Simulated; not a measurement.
All-electron atom: Ge30+ in [He]. All-electron calculation, Dirac Kohn-Sham, RPBE, spin-unpolarised, spherical densities, finite nucleus; Fermi nuclear charge, rms radius 4.0742 fm. Program: a radial shooting solver on a logarithmic mesh with Libxc functionals.

Normalised radial functions P(r) = r R(r) (large component), r in bohr:

```
   r/bohr * 2s1/2 (the largest magnitude, 2.44, reaches the edge; | marks zero)
 0.001731                             | *
 0.002097                             |  *
 0.002541                             |   *
 0.003055                             |   *
 0.003701                             |    *
 0.004485                             |     *
 0.005434                             |      *
 0.006584                             |       *
 0.007978                             |        *
 0.009589                             |         *
  0.01162                             |          *
  0.01408                             |           *
  0.01706                             |            *
  0.02067                             |             *
  0.02504                             |             *
  0.03035                             |            *
  0.03648                             |           *
   0.0442                             |        *
  0.05355                             |   *
  0.06489                           * |
  0.07862                     *       |
  0.09526              *              |
   0.1145        *                    |
   0.1387   *                         |
   0.1681  *                          |
   0.2037    *                        |
   0.2468         *                   |
   0.2991               *             |
   0.3595                     *       |
   0.4356                         *   |
   0.5278                            *|
   0.6395                             *
```

2s1/2 (empty): eigenvalue -3237.5 eV, 1 radial node at r = 0.0618 bohr, <r> = 0.189 bohr, 90 % of the charge inside 0.289 bohr.

The calculation behind this took 0.02 s (wall time) on one thread (processor not recorded).
